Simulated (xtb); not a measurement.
xtb input (GFN2-xTB):

```bash
xtb mol.xyz --gfn 2 --ohess tight --chrg 0 --uhf 1
```
mol.xyz:
```
14

C      1.84431113     0.15772195     0.93148346
C      0.61379611     0.61644931     0.13934137
C     -0.32146111    -0.65715475    -0.12983996
C     -1.56392736    -0.22411965    -0.83969053
C     -2.80673933    -0.20778937    -0.41326756
H      2.45953934     1.02108675     1.03667718
H      1.62445916    -0.23667696     1.84469019
H      2.42425875    -0.54454282     0.29913425
H      0.07475095     1.33375169     0.69995429
H      0.90367277     1.04206816    -0.85145055
H     -0.57546092    -1.10154912     0.82540296
H      0.20866570    -1.38848307    -0.64540124
H     -1.35011258     0.00479627    -1.94519598
H     -3.60571827     0.08483603    -1.11634581
```

Output:

```
-----------------------------------------------------------
     |                   =====================                   |
     |                           x T B                           |
     |                   =====================                   |
     |                         S. Grimme                         |
     |          Mulliken Center for Theoretical Chemistry        |
     |                    University of Bonn                     |
      -----------------------------------------------------------

   xtb is free software: you can redistribute it and/or modify it under
   the terms of the GNU Lesser General Public License as published by
   the Free Software Foundation, either version 3 of the License, or
   (at your option) any later version.

   xtb is distributed in the hope that it will be useful,
   but WITHOUT ANY WARRANTY; without even the implied warranty of
   MERCHANTABILITY or FITNESS FOR A PARTICULAR PURPOSE.  See the
   GNU Lesser General Public License for more details.

   Cite this work as:
   * C. Bannwarth, E. Caldeweyher, S. Ehlert, A. Hansen, P. Pracht,
     J. Seibert, S. Spicher, S. Grimme, WIREs Comput. Mol. Sci., 2020, 11,
     e01493. DOI: 10.1002/wcms.1493

   for GFN2-xTB:
   * C. Bannwarth, S. Ehlert and S. Grimme., J. Chem. Theory Comput., 2019,
     15, 1652-1671. DOI: 10.1021/acs.jctc.8b01176
   for GFN1-xTB:
   * S. Grimme, C. Bannwarth, P. Shushkov, J. Chem. Theory Comput., 2017,
     13, 1989-2009. DOI: 10.1021/acs.jctc.7b00118
   for GFN0-xTB:
   * P. Pracht, E. Caldeweyher, S. Ehlert, S. Grimme, ChemRxiv, 2019, preprint.
     DOI: 10.26434/chemrxiv.8326202.v1
   for GFN-FF:
   * S. Spicher and S. Grimme, Angew. Chem. Int. Ed., 2020, 59, 15665-15673.
     DOI: 10.1002/anie.202004239

   for ALPB and GBSA implicit solvation:
   * S. Ehlert, M. Stahn, S. Spicher, S. Grimme, J. Chem. Theory Comput.,
     2021, 17, 4250-4261. DOI: 10.1021/acs.jctc.1c00471

   for ddCOSMO and CPCM-X implicit solvation:
   * M. Stahn, S. Ehlert, S. Grimme, J. Phys. Chem. A,
     2023, XX, XXXX-XXXX. DOI: 10.1021/acs.jpca.3c04382

   for DFT-D4:
   * E. Caldeweyher, C. Bannwarth and S. Grimme, J. Chem. Phys., 2017,
     147, 034112. DOI: 10.1063/1.4993215
   * E. Caldeweyher, S. Ehlert, A. Hansen, H. Neugebauer, S. Spicher,
     C. Bannwarth and S. Grimme, J. Chem. Phys., 2019, 150, 154122.
     DOI: 10.1063/1.5090222
   * E. Caldeweyher, J.-M. Mewes, S. Ehlert and S. Grimme, Phys. Chem. Chem. Phys.
     2020, 22, 8499-8512. DOI: 10.1039/D0CP00502A

   for sTDA-xTB:
   * S. Grimme and C. Bannwarth, J. Chem. Phys., 2016, 145, 054103.
     DOI: 10.1063/1.4959605

   in the mass-spec context:
   * V. Asgeirsson, C. Bauer and S. Grimme, Chem. Sci., 2017, 8, 4879.
[...]
 * 2 distinct bonds (by element types)

   Z      Z             #   av. dist./Å        max./Å        min./Å
   1 H    6 C           8     1.0915825     1.0992590     1.0877347
   6 C    6 C           3     1.4479226     1.5298612     1.2904027

           -------------------------------------------------
          |               Frequency Printout                |
           -------------------------------------------------
 projected vibrational frequencies (cm⁻¹)
eigval :       -0.00    -0.00    -0.00     0.00     0.00     0.00
eigval :       77.10    94.31   231.45   244.15   383.84   403.84
eigval :      672.56   680.88   729.62   787.50   899.71   936.33
eigval :     1031.45  1088.55  1100.31  1117.86  1202.55  1234.15
eigval :     1273.92  1281.57  1352.86  1415.90  1475.24  1496.18
eigval :     1503.73  1506.09  1737.50  2778.43  2949.20  2965.35
eigval :     2982.85  2997.25  3028.28  3032.66  3037.46  3204.33
 reduced masses (amu)
   1:  8.59   2:  9.90   3:  8.44   4: 10.23   5:  9.68   6: 10.32   7:  8.82   8:  7.38
   9:  2.26  10:  7.28  11:  8.71  12:  7.56  13:  4.16  14:  3.01  15:  4.94  16:  2.13
  17:  3.26  18:  5.88  19:  7.06  20:  7.70  21:  7.42  22:  7.34  23:  3.99  24:  3.50
  25:  2.10  26:  3.45  27:  4.89  28:  3.15  29:  1.95  30:  1.85  31:  1.53  32:  1.63
  33: 11.46  34:  1.70  35:  1.79  36:  1.87  37:  1.56  38:  1.71  39:  1.91  40:  1.95
  41:  1.30  42:  2.02
 IR intensities (km·mol⁻¹)
   1:  0.34   2:  0.07   3:  0.32   4:  0.24   5:  0.13   6:  0.11   7:  0.62   8:  0.39
   9:  0.32  10:  2.38  11:  3.56  12:  5.39  13: 18.98  14: 25.78  15:  0.30  16:  9.23
Molecule has no symmetry elements
It seems to be the C1 point group
  17:  2.86  18:  6.18  19:  2.62  20:  0.95  21:  3.38  22:  3.58  23:  0.47  24:  0.55
  25:  0.04  26:  0.98  27:  1.12  28:  1.19  29:  0.45  30:  0.28  31:  2.60  32:  1.62
  33:  0.16  34: 32.24  35: 23.02  36: 41.23  37: 36.92  38: 39.90  39: 57.58  40: 54.77
  41: 30.14  42: 17.90
 Raman intensities (Ä⁴*amu⁻¹)
   1:  0.00   2:  0.00   3:  0.00   4:  0.00   5:  0.00   6:  0.00   7:  0.00   8:  0.00
   9:  0.00  10:  0.00  11:  0.00  12:  0.00  13:  0.00  14:  0.00  15:  0.00  16:  0.00
  17:  0.00  18:  0.00  19:  0.00  20:  0.00  21:  0.00  22:  0.00  23:  0.00  24:  0.00
  25:  0.00  26:  0.00  27:  0.00  28:  0.00  29:  0.00  30:  0.00  31:  0.00  32:  0.00
  33:  0.00  34:  0.00  35:  0.00  36:  0.00  37:  0.00  38:  0.00  39:  0.00  40:  0.00
  41:  0.00  42:  0.00
 output can be read by thermo (or use thermo option).
 writing <g98.out> molden fake output.
 recommended (thermochemical) frequency scaling factor: 1.0
           -------------------------------------------------
          |             Thermodynamic Functions             |
           -------------------------------------------------

c1  symmetry found (for desy threshold:  0.10E+00) used in thermo

          ...................................................
          :                      SETUP                      :
          :.................................................:
          :  # frequencies                          36      :
          :  # imaginary freq.                       0      :
          :  linear?                             false      :
          :  only rotor calc.                    false      :
          :  symmetry                               c1      :
          :  rotational number                       1      :
          :  scaling factor                  1.0000000      :
          :  rotor cutoff                   50.0000000 cm⁻¹ :
          :  imag. cutoff                  -20.0000000 cm⁻¹ :
          :.................................................:

    mode    ω/cm⁻¹     T·S(HO)/kcal·mol⁻¹    T·S(FR)/kcal·mol⁻¹   T·S(vib)
   ------------------------------------------------------------------------
       1     77.10    -1.18171 ( 84.97%)    -0.92787 ( 15.03%)    -1.14355
       2     94.31    -1.06398 ( 92.68%)    -0.86824 (  7.32%)    -1.04965
       3    231.45    -0.55684 ( 99.78%)    -0.60247 (  0.22%)    -0.55694
       4    244.15    -0.52845 ( 99.82%)    -0.58665 (  0.18%)    -0.52855
   ------------------------------------------------------------------------

   temp. (K)  partition function   enthalpy   heat capacity  entropy
                                   cal/mol     cal/K/mol   cal/K/mol   J/K/mol
 298.15  VIB   31.7                 2443.318     16.825     14.887
         ROT  0.886E+05              888.752      2.981     25.620
         INT  0.281E+07             3332.070     19.806     40.507
         TR   0.556E+27             1481.254      4.968     38.600
         TOT                        4813.3240    24.7737    79.1070   330.9839

       T/K    H(0)-H(T)+PV         H(T)/Eh          T*S/Eh         G(T)/Eh
   ------------------------------------------------------------------------
    298.15    0.767052E-02    0.128265E+00    0.375863E-01    0.906789E-01
   ------------------------------------------------------------------------

         :::::::::::::::::::::::::::::::::::::::::::::::::::::
         ::                  THERMODYNAMIC                  ::
         :::::::::::::::::::::::::::::::::::::::::::::::::::::
         :: total free energy         -15.069548657957 Eh   ::
         ::.................................................::
         :: total energy              -15.160227575535 Eh   ::
         :: zero point energy           0.120594706424 Eh   ::
         :: G(RRHO) w/o ZPVE           -0.029915788846 Eh   ::
         :: G(RRHO) contrib.            0.090678917578 Eh   ::
         :::::::::::::::::::::::::::::::::::::::::::::::::::::

optimized geometry written to: xtbopt.xyz

           -------------------------------------------------
          | TOTAL ENERGY              -15.160227575535 Eh   |
Note: The following floating-point exceptions are signalling: IEEE_UNDERFLOW_FLAG IEEE_DENORMAL
normal termination of xtb
          | TOTAL ENTHALPY            -15.031962349052 Eh   |
          | TOTAL FREE ENERGY         -15.069548657957 Eh   |
          | GRADIENT NORM               0.000364490810 Eh/α |
          | HOMO-LUMO GAP               3.510447958137 eV   |
           -------------------------------------------------

------------------------------------------------------------------------
------------------------------------------------------------------------
 total:
 SCF:
 ANC optimizer:
 analytical hessian:
```
